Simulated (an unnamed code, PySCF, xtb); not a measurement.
Energy difference R1 → P1, each structure at its B3LYP-D3(BJ)/def2-TZVP stationary point, reached from a drawn start; harmonic modes at that level show minima.
R1, H8O2SiSn (SMILES O.[SiH3][O][SnH3]) (charge 0, multiplicity 1, Z-matrix in Å and degrees):
```
O
Si 1 1.6373
H 2 1.4816 1 108.27
H 2 1.4854 3 109.04 1 121.41
H 2 1.4857 3 108.98 4 117.44
Sn 1 2.0052 2 133.06 3 179.91
H 6 1.6980 1 106.71 2 -112.35
H 6 1.7007 7 116.23 1 117.87
H 6 1.7166 7 112.19 8 130.08
H 1 1.9347 2 133.60 3 10.17
O 10 0.9718 1 140.26 2 172.43
H 11 0.9622 10 105.85 1 117.34
```
P1, H8O2SiSn (SMILES O[SiH3].[OH][SnH3]) (charge 0, multiplicity 1, Z-matrix in Å and degrees):
```
O
H 1 0.9788
Si 1 1.6416 2 118.30
O 2 1.7632 1 159.65 3 96.02
H 4 0.9620 2 121.71 1 141.48
H 3 1.4791 1 106.88 2 -178.55
H 3 1.4856 6 109.17 1 121.77
H 3 1.4872 6 108.92 7 117.17
Sn 4 2.0092 5 114.56 2 123.75
H 9 1.6974 4 102.42 5 167.75
H 9 1.7063 10 114.51 4 -116.09
H 9 1.7113 10 113.67 11 -130.31
```

P less R. No zero-point or thermal terms; no spin–orbit coupling. One arrangement of each flexible species, with no search for the lowest. No counterpoise correction.

Frozen-core correlation throughout. In cc and def2 sets filled d and f shells under p-block atoms count as core.

Codes used: unnamed code (Gaussian orbitals); PySCF for M06-2X and the D3/D4 terms; xtb for the GFN methods. Each number belongs to the level named beside it. Elements past Kr take the def2 small-core potentials, without spin–orbit coupling.

| level | reaction energy (kcal/mol) |
|---|---|
| GFN2-xTB | -0.84 |
| BLYP-D4/def2-TZVPPD | 2.06 |
| revPBE-D4/def2-TZVPPD | 2.01 |
| PBE0-D3(BJ)/def2-TZVPPD | 2.53 |
| M06-2X/def2-TZVPPD | 4.02 |
| CAM-B3LYP/def2-TZVPPD | 2.02 |
| wB97X-V/def2-TZVPPD | ? |
| B2PLYP-D4/def2-TZVPPD | ? |
| CCSD(T)/def2-TZVPPD | ? |

Complete the blanks.


- wB97X-V/def2-TZVPPD, reaction energy (kcal/mol): 2.93
- B2PLYP-D4/def2-TZVPPD, reaction energy (kcal/mol): 2.83
- CCSD(T)/def2-TZVPPD, reaction energy (kcal/mol): 3.75

The unnamed code is a first-principles code.
